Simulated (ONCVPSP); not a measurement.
## Cutoff test, aluminium (Al), ONCV

```
Element                 : aluminium (Al)
Generator               : ONCVPSP 4.0.1
Type                    : optimised norm-conserving Vanderbilt (ONCV)
Functional              : PBEsol
Relativity              : scalar-relativistic
Frozen core             : [Ne]
Valence charge          : 3
Reference configuration : 3s2 3p1
Partial waves           : 3s: rc 1.50 bohr, ncon 3, nbas 7, qcut 3.8 1/bohr, 2 projectors, debl 1.1 Ha; 3p: rc 2.50 bohr, ncon 4, nbas 9, qcut 4 1/bohr, 3 projectors, debl 1.3 Ha; d scattering state at 0.27 Ha: rc 2.50 bohr, ncon 4, nbas 9, qcut 3.3 1/bohr, 2 projectors, debl 0.4 Ha
Local potential         : polynomial inside 1.10 bohr (lpopt 4, dvloc0 1 Ha)
Core correction         : none
```

**Question.** For each optimised wave give the share of its norm inside rc, the residual kinetic energy above qcut (Ha) and the cutoffs (Ha) for errors of 10, 1, 0.1 and 0.01 mHa per electron.

**Answer.**

```json
{"wave": "3s", "norm inside rc": "0.123", "residual KE": "2.6e-04", "10 mHa": "3.4", "1 mHa": "5.5", "0.1 mHa": "25.0", "0.01 mHa": "90.0"}
{"wave": "s projector 2", "norm inside rc": "0.131", "residual KE": "9.3e-03", "10 mHa": "7.1", "1 mHa": "15.7", "0.1 mHa": "89.8", "0.01 mHa": "106.9"}
{"wave": "3p", "norm inside rc": "0.298", "residual KE": "2.2e-06", "10 mHa": "1.2", "1 mHa": "2.1", "0.1 mHa": "4.4", "0.01 mHa": "6.8"}
{"wave": "p projector 2", "norm inside rc": "0.156", "residual KE": "4.6e-05", "10 mHa": "2.6", "1 mHa": "3.5", "0.1 mHa": "7.0", "0.01 mHa": "13.1"}
{"wave": "p projector 3", "norm inside rc": "0.158", "residual KE": "1.9e-04", "10 mHa": "4.3", "1 mHa": "6.7", "0.1 mHa": "18.5", "0.01 mHa": "65.1"}
{"wave": "d projector 1", "norm inside rc": "0.340", "residual KE": "1.8e-03", "10 mHa": "3.6", "1 mHa": "6.1", "0.1 mHa": "40.7", "0.01 mHa": "49.9"}
{"wave": "d projector 2", "norm inside rc": "0.309", "residual KE": "4.9e-03", "10 mHa": "4.7", "1 mHa": "7.1", "0.1 mHa": "20.1", "0.01 mHa": "58.4"}
```

The occupied waves need 5.5 Ha and 25 Ha for 1 and 0.1 mHa. The cutoffs count occupied waves only; projector 2 of the s channel, the hardest unoccupied one, needs 16 Ha at the loose tolerance. Note: ghosts flagged at negative energy: s at -103.0 eV; no localised positive-energy state flagged. A true bound ghost makes a file unfit for plane-wave use.

Run time: the ONCVPSP run behind this needed 2.9 s of wall time on one thread (processor not recorded).
